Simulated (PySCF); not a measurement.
Isomers of C4H13NSn, mass 195.007 u with the commonest isotopes. The calculation used PBE0-D3(BJ)/def2-SVP geometry optimisation, gas phase, def2 core potentials past Kr in PySCF 2.14.0. One conformer each, none proved a minimum here; rigid rotors. Atoms past krypton carry def2 core potentials.

Question: Order these by out-of-plane moment Σ m c² = (Ia + Ib − Ic)/2, smallest first.
A. `[H][Sn]([CH3])([CH3])[NH]CC` (SnHMe2(NHEt))
B. SnHMe2(NMe2) (`[H][Sn]([CH3])([CH3])[N](C)C`)
C. SnH2Me(NHiPr), `[CH3][SnH2][NH]C(C)C`

Answer: C (40.72 u·Å²), A (44.14 u·Å²), B (63.56 u·Å²).

Question: Order these by rotational constant C, smallest first.
A. `[H][Sn]([H])([CH3])[NH]C(C)C` (SnH2Me(NHiPr))
B. `[CH3][SnH]([NH]CC)[CH3]` (SnHMe2(NHEt))
C. `[H][Sn]([CH3])([CH3])[N](C)C` (SnHMe2(NMe2))

Answer: A (956.7 MHz), B (1052 MHz), C (1268 MHz).

Question: Order these by radius of gyration √(Σ m r²/M), smallest first.
A. SnH2Me(NHiPr), `[CH3][SnH2][NH]C(C)C`
B. SnHMe2(NHEt), `[H][Sn]([CH3])([CH3])[NH]CC`
C. `[H][Sn]([CH3])([CH3])[N](C)C` (SnHMe2(NMe2))

Answer: C (1.540 Å), B (1.640 Å), A (1.708 Å).

```tsv
SMILES	point group	Ia (u·Å²)	Ib (u·Å²)	Ic (u·Å²)	κ	μa (D)	μb (D)	μc (D)
[H][Sn]([H])([CH3])[NH]C(C)C	C1	120.33	489.36	528.25	-0.95	0.21	0.82	0.23
[H][Sn]([CH3])([CH3])[NH]CC	C1	150.43	418.30	480.45	-0.86	0.33	0.09	0.16
[H][Sn]([CH3])([CH3])[N](C)C	C1	186.52	339.28	398.68	-0.69	0.84	0.12	0.74
```

Time and hardware: 3 timed runs behind this (PBE0-D3(BJ)/def2-SVP geometry optimisation; inputs of 19 atoms) took 55 s to 5.6 min of wall time each, on one thread of various AMD EPYC and Intel Xeon processors. The hosts were shared with other jobs.
